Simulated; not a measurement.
Coupled-cluster diagnostics for closo-1,5-C2B3 (C2H5B3).

Geometry of the singlet (r2SCAN-D4/def2-SVP):

```xyz
10

B    -0.354    0.020   -1.003
B     1.016   -0.245    0.201
B    -0.661    0.225    0.802
C    -0.279   -1.097    0.077
C     0.279    1.097   -0.077
H    -0.753    0.041   -2.132
H     2.159   -0.520    0.426
H    -0.547   -2.147    0.151
H     0.547    2.147   -0.151
H    -1.406    0.478    1.705
```

Correlated methods freeze 5 core orbitals.

(1) Estimate the CCSD(T) correlation energy, the shares of MP2 and (T), T1 and the reference's ⟨S²⟩ for: charge 0, singlet, own geometry in def2-TZVP; and the rough time on 2 threads of Arm Neoverse V1 on a shared host.

## Answers

(1) 
```json
{"state": "charge 0, singlet, own geometry", "basis": "def2-TZVP", "correlation (eV)": "-18.595", "MP2 share (%)": "90.5", "(T) share (%)": "4.8", "T1": "0.014", "⟨S²⟩ (pure)": "0.00 (0.00)", "wall time": "48 s"}
```
Customary marks for T1 are 0.02 (closed shells), 0.045 (open shells) and about 0.05 (3d metals). T1 stays under 0.02 throughout.
